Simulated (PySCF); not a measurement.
Input for PySCF:
```python
from pyscf import gto, scf, dft

mol = gto.Mole()
mol.atom = '''
    C    -1.668428    0.125580    0.072616
    C    -0.377181   -0.531319    0.376121
    S     1.119845    0.109618   -0.186616
    H    -2.011386   -0.087890   -0.947798
    H    -2.434838   -0.235526    0.757277
    H    -1.587755    1.208719    0.172918
    H    -0.341154   -1.592418    0.546370
    H     0.731271    1.387653   -0.235329
'''
mol.basis = '3-21g'
mol.charge = 0
mol.spin = 1
mol.verbose = 3
mol.build()

mf = dft.UKS(mol)
mf.xc = 'b97-1'
mf.kernel()
mf.analyze()
```

Task: What does this run give for the nuclear repulsion energy, total energy, HOMO energy, <S^2>, dipole moment?

Result: 
- nuclear repulsion energy = 100.4964 Eh
- total energy = -474.8637 Eh
- HOMO energy = -4.53 eV
- <S^2> = 0.753
- dipole moment = 1.61 D

These values belong to the state on which the SCF converged, which isn't shown to be the lowest.
